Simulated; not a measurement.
Values are calculated unless marked as measured or tabulated.
Am LV, 41 electrons, occupied as [Kr] 4d5 (the NIST ground configuration).

Code: a radial shooting solver on a logarithmic mesh with Libxc functionals. Model: Dirac Kohn-Sham, exchange-only PBE, spin-unpolarised, spherical densities, finite nucleus; open shells fill j = l - 1/2 first; Fermi nuclear charge, rms radius 5.9048 fm.

Energy parts (eV):
| part | energy |
|---|---|
| total | -770564.84 |
| kinetic | 973349.20 |
| electron-nucleus | -1884341.63 |
| Hartree | 150958.43 |
| exchange | -10530.83 |

Orbitals (lengths in bohr, moments of r in powers of bohr; <r^-3> diverges for s and p1/2):
[
 {"orbital": "1s1/2", "occ.": "2", "eigenvalue (eV)": "-127949.6", "<1/r>": "129.8", "<r^-3>": "-", "small-component weight": "1.37e-01"},
 {"orbital": "2s1/2", "occ.": "2", "eigenvalue (eV)": "-26515.83", "<1/r>": "33.08", "<r^-3>": "-", "small-component weight": "3.26e-02"},
 {"orbital": "2p1/2", "occ.": "2", "eigenvalue (eV)": "-25728.04", "<1/r>": "33.08", "<r^-3>": "-", "small-component weight": "3.28e-02"},
 {"orbital": "2p3/2", "occ.": "4", "eigenvalue (eV)": "-21230.82", "<1/r>": "23.67", "<r^-3>": "39770", "small-component weight": "2.73e-02"},
 {"orbital": "3s1/2", "occ.": "2", "eigenvalue (eV)": "-8816.747", "<1/r>": "12.13", "<r^-3>": "-", "small-component weight": "1.15e-02"},
 {"orbital": "3p1/2", "occ.": "2", "eigenvalue (eV)": "-8460.667", "<1/r>": "12.05", "<r^-3>": "-", "small-component weight": "1.14e-02"},
 {"orbital": "3p3/2", "occ.": "4", "eigenvalue (eV)": "-7389.523", "<1/r>": "9.562", "<r^-3>": "10310", "small-component weight": "9.89e-03"},
 {"orbital": "3d3/2", "occ.": "4", "eigenvalue (eV)": "-6834.913", "<1/r>": "9.439", "<r^-3>": "1838", "small-component weight": "9.72e-03"},
 {"orbital": "3d5/2", "occ.": "6", "eigenvalue (eV)": "-6619.947", "<1/r>": "8.956", "<r^-3>": "1390", "small-component weight": "9.34e-03"},
 {"orbital": "4s1/2", "occ.": "2", "eigenvalue (eV)": "-4041.604", "<1/r>": "5.683", "<r^-3>": "-", "small-component weight": "4.98e-03"},
 {"orbital": "4p1/2", "occ.": "2", "eigenvalue (eV)": "-3881.155", "<1/r>": "5.603", "<r^-3>": "-", "small-component weight": "4.90e-03"},
 {"orbital": "4p3/2", "occ.": "4", "eigenvalue (eV)": "-3531.762", "<1/r>": "4.745", "<r^-3>": "3497", "small-component weight": "4.39e-03"},
 {"orbital": "4d3/2", "occ.": "4", "eigenvalue (eV)": "-3285.857", "<1/r>": "4.621", "<r^-3>": "621.8", "small-component weight": "4.22e-03"},
 {"orbital": "4d5/2", "occ.": "1", "eigenvalue (eV)": "-3215.665", "<1/r>": "4.452", "<r^-3>": "462.6", "small-component weight": "4.10e-03"}
]

The highest occupied level is 4d5/2 at -3215.7 eV. For comparison, the ionisation energy in NIST's Atomic Spectra Database is 3251 eV (theoretical). In exact Kohn-Sham theory the highest level is minus the ionisation energy; the functional's error, spin-orbit coupling or QED terms that a run lacks, the filling of open shells and the uncertainty of a tabulated value can all part the two. Summed over all electrons, <r^2> = 1.675 bohr^2, which gives a Langevin (diamagnetic) susceptibility term of -1.33 x 10^-6 cm^3/mol. The density falls to 0.001 e/bohr^3 at r = 0.82 bohr.

Beside tabulated values, note that spin-unpolarised runs miss the spin-polarisation part of the exchange energy of open shells.

Time and hardware: the run behind this took 0.1 s (wall time) on one thread (processor not recorded).
